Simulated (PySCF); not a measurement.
Species: CH₉PSi₂.
SMILES with atom numbers: `[CH3:1][Si@@H:2]([SiH3:3])[PH2:4]` (hydrogens: H5, H6, H7 on C1; H8 on Si2; H9, H10, H11 on Si3; H12, H13 on P4)

Method: TDDFT PBE0/def2-SVPD, vertical, gas phase, core orbitals frozen in the response in PySCF 2.14.0, density-fitted response routines. Isolated species at its GFN2-xTB geometry (one conformer only). Torsions of this conformer, `[CH3:1][Si@@H:2]([SiH3:3])[PH2:4]`: H–P4–Si2–C1 -59°, H–P4–Si2–C1 33°.

Broadening: Gaussians 0.4 eV wide at half height, area fixed by f = 4.319×10⁻⁹ ∫ε dν̃. The width is an assumption, not a result. The curve ends short of the highest state used, and states not computed would add to its high-energy end.

```csv
λ (nm),ε (L mol⁻¹ cm⁻¹)
190.1,3540
191.0,3170
191.9,2824
192.9,2506
193.8,2305
194.8,2195
195.7,2199
196.7,2309
197.6,2486
198.6,2742
199.5,2999
200.5,3283
201.4,3511
202.3,3694
203.3,3826
204.2,3870
205.2,3835
206.1,3728
207.1,3535
208.0,3307
209.0,3007
209.9,2711
210.9,2368
211.8,2060
212.7,1763
213.7,1455
214.6,1204
215.6,958
216.5,767
217.5,589
218.4,457
219.4,339
220.3,255
221.3,183
222.2,133
223.1,96
224.1,66
225.0,46
226.0,30
226.9,21
227.9,13
228.8,9
229.8,6
230.7,4
```

(1) Where are the band maxima, and which computed states make them?

(2) Coming from long wavelengths, where does ε first pass 100 L mol⁻¹ cm⁻¹?

(3) On this curve, what absorbance would a 10⁻⁴ mol/L sample give at 193 nm over a 1 cm path?

## Answers

(1) 204 nm (6.07 eV), ε about 3900, made up of S1 (39%) and S2 (61%) (ε in L mol⁻¹ cm⁻¹; maxima over ε = 5, shares over 10%). At its high-energy end, 6.52 eV, the curve is still rising (ε about 3500, from S3 and S4). The states used: S1 5.97 eV (f 0.026); S2 6.13 eV (f 0.037); S3 6.62 eV (f 0.028); S4 6.66 eV (f 0.035); S5 6.98 eV (f 0.032); S6 7.12 eV (f 0.020).

(2) At about 223 nm (5.56 eV), 0.41 eV below S1.

(3) 193 nm is 6.424 eV, where ε is about 2500 L mol⁻¹ cm⁻¹, so A = ε c l ≈ 0.25 (Beer–Lambert, with the gas-phase spectrum and the assumed width).

Run time: the TDDFT PBE0/def2-SVPD run behind this (13 atoms in its input) took 14 s of wall time on one thread of Arm Neoverse V1, with a peak memory of 0.65 GiB. The host was shared with other jobs.
